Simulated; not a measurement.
Reactions of CH5FO3Si (`O[Si](O)(O)CF`).

Computed with an electronic-structure code on PBE0-D4/def2-TZVP structures; ΔE is electronic, products minus reactants. CCSD(T)/CBS adds triple-zeta CCSD(T) − MP2 to the extrapolated MP2 energy (def2 sets, frozen cores). This one scheme is used for every species. Functionals use def2-TZVPP. def2 core potentials past Kr. For In outer-core shells are correlated without core-valence functions, which leaves a few kJ/mol of doubt a bond. One conformer a species, not always the lowest. Close contacts that the SMILES don't draw, and that count in the energies: O···In 2.38 Å in `[CH3][In]([F])[O][Si](O)(O)O`; Al···F 2.00 Å in `FC[S][AlH2]`.

| reaction | CCSD(T)/CBS(def2) (kcal/mol) |
| --- | --- |
| `O[Si](O)(O)CF` + `C=C[SiH](Cl)Cl` → `O[SiH](O)CF` + `C=C[Si](O)(Cl)Cl` | 2.8 |
| `O[Si](O)(O)CF` + `CC(C)[O][Al]([F])[Cl]` → `O[Si](O)(O)[O][Al]([F])[Cl]` + `CC(C)CF` | ? |
| `O[Si](O)(O)CF` + `N#CO` → `N#COCF` + `O[SiH](O)O` | ? |
| `O[Si](O)(O)CF` + `C[O][In]([CH3])[F]` → `[CH3][In]([F])[O][Si](O)(O)O` + `CCF` | -62.6 |
| `O[Si](O)(O)CF` + HCl → `O[Si](O)(O)Cl` + `CF` | -29.0 |
| `O[Si](O)(O)CF` + `COC[SiH2]O` → `O[SiH2]C[Si](O)(O)O` + `COCF` | ? |
| `O[Si](O)(O)CF` + NH₃ → `N[Si](O)(O)O` + `CF` | -20.4 |
| `O[Si](O)(O)CF` + `C=C` → `C=C[Si](O)(O)O` + `CF` | -5.2 |
| `O[Si](O)(O)CF` + `CCS` → `CCS[Si](O)(O)O` + `CF` | -19.3 |
| `O[Si](O)(O)CF` + `[AlH2][SH]` → `FC[S][AlH2]` + `O[SiH](O)O` | 6.4 |

Question: Fill in the missing values. (Best estimate.)

Answer: Computed: `O[Si](O)(O)CF` + `CC(C)[O][Al]([F])[Cl]` → `O[Si](O)(O)[O][Al]([F])[Cl]` + `CC(C)CF`: -49.9 kcal/mol; `O[Si](O)(O)CF` + `N#CO` → `N#COCF` + `O[SiH](O)O`: +9.7 kcal/mol; `O[Si](O)(O)CF` + `COC[SiH2]O` → `O[SiH2]C[Si](O)(O)O` + `COCF`: -27.5 kcal/mol.

Largest T1 diagnostic: 0.016, for `C[O][In]([CH3])[F]`.

Wall-clock times of runs on species here (2 to 15 atoms): PBE0-D4/def2-TZVPP single point (27 runs), 0.2 to 15 s each on 2 to 4 threads, plus one NVIDIA H100 GPU for 5 of the runs; PBE0-D4/def2-TZVP vibrational analysis (21 runs), 1.5 s to 3.7 min each on 2 to 4 threads, plus one NVIDIA H100 GPU for 3 of the runs. They ran on various AMD EPYC, Arm Neoverse and Intel Xeon processors (where recorded). Some hosts and some GPUs were shared, and the program was a development build.
